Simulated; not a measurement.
Reaction (ligand exchange at the Si–C bond): `CO[Si@H](O)C[Si@@H](Cl)OC` + H₂S → `CO[SiH](S)Cl` + `CO[SiH](C)O`

Isolated molecules relaxed with PBE0-D4/def2-TZVP; ΔE leaves out vibrations. CCSD(T)/CBS is the MP2 limit (def2-TZVPP, def2-QZVPP) plus CCSD(T) − MP2 in def2-TZVPP, frozen cores. This one scheme is used for every species. DFT in def2-TZVPP. B3LYP here is the variant with VWN-RPA as its local correlation; programs differ in this. One conformer a species, not always the lowest.

(1) Is it downhill or uphill in electronic energy at CCSD(T)/CBS, and by how much? (An estimate is asked.)

(2) What do these levels give: B3LYP-D4, ωB97M-V, HF/def2-TZVPP, CCSD/def2-TZVPP, HF/def2-QZVPP, HF/CBS(def2)? (Estimate.)

Largest T1 diagnostic among the species: 0.011.

## Answers

(1) The calculation gave: Downhill: ΔE = -38.3 kJ/mol.

(2) The calculation gave: B3LYP-D4 -37.9, ωB97M-V -36.5, HF/def2-TZVPP -43.3, CCSD/def2-TZVPP -34.9, HF/def2-QZVPP -43.3, HF/CBS(def2) -43.3 kJ/mol.

In def2-TZVPP, CCSD(T) changes the Hartree–Fock value by +8.5 kJ/mol (the triples alone add +0.1 kJ/mol) and MP2 changes it by +5.0 kJ/mol. The D4 term adds +8.4 kJ/mol with B3LYP and +5.6 kJ/mol with PBE0; it sums over pairs of atoms, weighted by their polarisabilities, and B3LYP, whose exchange is more repulsive, gets the larger term.

Wall times of runs on species here: PBE0-D4/def2-TZVP vibrational analysis (2 runs), 2.9 s to 2.1 min each. They ran on 2 threads of AMD EPYC 7R13 (where recorded), plus one NVIDIA H100 GPU for one of the runs. Some shared hosts and GPUs; development build.
